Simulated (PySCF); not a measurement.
Spectrum to structure. Computed with TDDFT CAM-B3LYP/def2-SVPD, vertical, gas phase, core orbitals frozen in the response (PySCF). Geometries: GFN2-xTB, one conformer each.

```tsv
state	E (eV)	λ (nm)	f
S1	4.78	259.3	0.012
S2	5.15	240.8	0.018
S3	5.15	240.6	0.097
S4	5.76	215.2	0.0000
S5	6.03	205.7	0.342
S6	6.38	194.3	0.0001
S7	6.51	190.5	0.398
S8	6.79	182.6	0.0008
```

Question: Which candidate is it? All have the formula C6H7P.
A. `Pc1ccccc1`
B. `P#CC1=CCCC1`
C. `C(/C=C)=P\CC#C`
D. `Cc1ccccp1`

Answer: D. Its S1 lies at 4.78 eV; the nearest of the others has S1 at 5.24 eV. S1 is HOMO→LUMO+1 (40%), HOMO-1→LUMO (36%), HOMO→LUMO (19%). Löwdin shares by element: HOMO carbon 46% or more, phosphorus 30% (atoms not listed hold the other 24%); LUMO carbon 46% or more, phosphorus 34% (atoms not listed hold the other 19%). At the same level the other candidates give, for their lowest levels:
- `C#CC/P=C/C=C`: 4.30 eV (f 0.101); 4.48 eV (f 0.376); 5.54 eV (f 0.026); 5.82 eV (f 0.003); 6.03 eV (f 0.002); T1 2.04 eV; HOMO -7.69, LUMO -1.04 eV
- `Pc1ccccc1`: 5.24 eV (f 0.001); 5.70 eV (f 0.195); 6.22 eV (f 0.017); 6.37 eV (f 0.046); 6.69 eV (f 0.409); T1 4.00 eV; HOMO -7.91, LUMO 0.60 eV
- `P#CC1=CCCC1`: 3.78 eV (f 0.001); 4.06 eV (f 0.121); 4.07 eV (f 0.004); 5.85 eV (f 0.576); 6.21 eV (f 0.010); T1 2.40 eV; HOMO -7.63, LUMO -0.67 eV
Triplets come from the Tamm–Dancoff approximation.

Cost: 4 timed runs behind this (TDDFT CAM-B3LYP/def2-SVPD; inputs of 14 atoms) needed 32 s to 1.7 min of wall time each, on one thread of various Arm Neoverse and Intel Xeon processors (where recorded). Some hosts were shared with other jobs, which can slow a run.
